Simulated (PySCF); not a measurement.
Stepwise substitution at one centre (Al N(CH3)2-I). Isolated molecules, 0 K electronic values unless said otherwise. One relaxed conformer stands for each flexible species; it need not be the lowest. Strings in code marks are SMILES.

Method: PySCF with M06-2X/def2-TZVP // B3LYP-D3(BJ)/def2-SVP. Excitations are Tamm–Dancoff values on a coarser integration grid. The basis has no diffuse functions, so Rydberg states are missing or too high.

```json
[
 {"species": "0 of 3 N(CH3)2 replaced by I", "HOMO–LUMO gap (eV)": "8.04", "brightest of the four lowest singlets (TDA) (eV)": "5.99", "HOMO (eV)": "-7.23"},
 {"species": "1 of 3 N(CH3)2 replaced by I (`C[N](C)[Al]([I])[N](C)C` (C–N–Al–I torsion -20°, I–Al–N–C torsion -20°))", "HOMO–LUMO gap (eV)": "7.87", "brightest of the four lowest singlets (TDA) (eV)": "(withheld)", "HOMO (eV)": "-7.56"},
 {"species": "2 of 3 N(CH3)2 replaced by I (`[I][Al]([I])[N](C)C` (C–N–Al–I torsion 0°))", "HOMO–LUMO gap (eV)": "7.57", "brightest of the four lowest singlets (TDA) (eV)": "5.51", "HOMO (eV)": "(withheld)"},
 {"species": "3 of 3 N(CH3)2 replaced by I (`[I][Al]([I])[I]`)", "HOMO–LUMO gap (eV)": "7.45", "brightest of the four lowest singlets (TDA) (eV)": "–", "HOMO (eV)": "-8.89"}
]
```

Question: What belongs in the gaps?

Answer: 
- 1 of 3 N(CH3)2 replaced by I (`C[N](C)[Al]([I])[N](C)C` (C–N–Al–I torsion -20°, I–Al–N–C torsion -20°)), brightest of the four lowest singlets (TDA) (eV): 5.62
- 2 of 3 N(CH3)2 replaced by I (`[I][Al]([I])[N](C)C` (C–N–Al–I torsion 0°)), HOMO (eV): -8.10
